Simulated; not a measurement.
The numbers below are computed, except where a source is named.
Species: Cn. Configuration: [Rn] 5f14 6d8 7s2 7p2 (a chosen configuration; the ground configuration is not known). Level of theory: Dirac Kohn-Sham, PBE, spin-unpolarised, spherical densities, finite nucleus; open shells are shared between the two j in proportion to 2j + 1; Fermi nuclear charge, rms radius 6.07 fm (estimated from 0.836 A^(1/3) + 0.57 fm) (a radial shooting solver on a logarithmic mesh with Libxc functionals).

Normalised radial functions P(r) = r R(r) (large component), r in bohr:

```
   r/bohr * 6p3/2 (the largest magnitude, 1.08, reaches the edge; | marks zero)
0.0007346                             *
 0.000862                             *
  0.00102                             *
 0.001197                             *
 0.001416                             *
 0.001661                             *
 0.001965                             *
 0.002306                             *
 0.002728                             *
 0.003201                             |*
 0.003787                             |*
 0.004444                             |*
 0.005257                             |*
 0.006169                             | *
 0.007298                             | *
 0.008564                             |  *
  0.01013                             |  *
  0.01189                             |   *
  0.01406                             |   *
  0.01664                             |    *
  0.01952                             |    *
  0.02309                             |     *
   0.0271                             |     *
  0.03206                             |    *
  0.03762                             |   *
   0.0445                             |*
  0.05222                            *|
  0.06178                         *   |
   0.0725                      *      |
  0.08576                     *       |
   0.1006                      *      |
    0.119                         *   |
   0.1397                             |*
   0.1653                             |      *
   0.1939                             |         *
   0.2294                             |         *
   0.2692                             |    *
   0.3185                          *  |
   0.3737                  *          |
   0.4421              *              |
    0.523                 *           |
   0.6137                          *  |
    0.726                             |        *
    0.852                             |                   *
    1.008                             |                         *
    1.183                             |                          *
    1.399                             |                      *
    1.642                             |                *
    1.942                             |          *
    2.279                             |     *
    2.696                             |  *
    3.164                             |*
    3.743                             *
    4.392                             *
    5.195                             *
    6.097                             *
    7.212                             *
    8.464                             *
    10.01                             *
    11.75                             *
     13.9                             *
```

6p3/2: eigenvalue -60.357 eV, 4 radial nodes at r = 0.0486, 0.135, 0.300, 0.642 bohr, <r> = 1.22 bohr, 90 % of the charge inside 1.74 bohr.

The calculation behind this took 0.2 s of wall time on one thread (processor not recorded).
